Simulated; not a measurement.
Results at the PBE0-D4/def2-TZVP geometry: HOMO energy (B3LYP/def2-TZVPP) -6.69 eV; HOMO energy (ωB97M-V/def2-TZVPP) -9.03 eV; LUMO energy (PBE0/def2-TZVPP) -0.88 eV.

Task: Which molecule gave them?
A. `CC(=N)BO`
B. `CSBO`
C. `FCC=C=S`
D. `C/C(I)=C\F`

Result: D. The others give `CC(=N)BO`: -7.03, -9.63, -1.31; `CSBO`: -6.88, -9.28, 0.07; `FCC=C=S`: -6.60, -8.84, -2.41.

B3LYP here is the variant with VWN-RPA as its local correlation; programs differ in this.

Wall-clock times of runs on species here: PBE0-D4/def2-TZVP vibrational analysis (3 runs), 1.7 to 3.5 min each. They ran on 2 to 4 threads of various Arm Neoverse and Intel Xeon processors. Shared hosts; development build.
